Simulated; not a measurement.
Start from `C[O][In]([CH3])[F]` and change one atom or group to get `[CH3][In]([F])[O][SiH3]`.

PBE0-D4/def2-TZVP geometries, multiplicity 1. Each molecule was computed in one conformer, which needn't be the lowest.

Elements past krypton have def2 core potentials.

```csv
property,`C[O][In]([CH3])[F]`
size of the dipole moment (B3LYP/def2-TZVPP) / D,2.95
HOMO–LUMO gap (ωB97M-V/def2-TZVPP) / eV,10.39
LUMO energy (PBE/def2-TZVPP) / eV,-2.11
HOMO energy (PBE/def2-TZVPP) / eV,-6.04
HOMO energy (ωB97M-V/def2-TZVPP) / eV,-9.94
HOMO energy (PBE0/def2-TZVPP) / eV,-7.53
```

Question: Give the same properties after the change, and the shifts. (Best estimate.)

Answer: the program gave:
```json
{"property": "size of the dipole moment (B3LYP/def2-TZVPP) / D", "`[CH3][In]([F])[O][SiH3]`": "4.09", "shift": "1.14"}
{"property": "HOMO–LUMO gap (ωB97M-V/def2-TZVPP) / eV", "`[CH3][In]([F])[O][SiH3]`": "10.84", "shift": "0.45"}
{"property": "LUMO energy (PBE/def2-TZVPP) / eV", "`[CH3][In]([F])[O][SiH3]`": "-2.47", "shift": "-0.36"}
{"property": "HOMO energy (PBE/def2-TZVPP) / eV", "`[CH3][In]([F])[O][SiH3]`": "-6.94", "shift": "-0.90"}
{"property": "HOMO energy (ωB97M-V/def2-TZVPP) / eV", "`[CH3][In]([F])[O][SiH3]`": "-10.63", "shift": "-0.69"}
{"property": "HOMO energy (PBE0/def2-TZVPP) / eV", "`[CH3][In]([F])[O][SiH3]`": "-8.34", "shift": "-0.81"}
```

With PBE0 the HOMO falls by 0.81 eV and the LUMO falls by 0.34 eV, so the gap widens by about 0.47 eV. PBE moves the HOMO by -0.90 eV and ωB97M-V by -0.69 eV. Dipoles are sizes alone; their direction can turn.

B3LYP here is the variant with VWN-RPA as its local correlation; programs differ in this.

Positive LUMOs are unbound, so they and the gaps depend on the basis.

Wall-clock times of runs on species here (11 atoms): PBE0-D4/def2-TZVPP single point (2 runs), 3.1 to 9.5 s each on 2 to 4 threads; PBE0-D4/def2-TZVP vibrational analysis (2 runs), 2.9 to 3.1 min each on 2 to 4 threads, plus one NVIDIA H100 GPU for one of the runs. The processor was Arm Neoverse V2 (where recorded). Some hosts and some GPUs were shared, and the program was a development build.
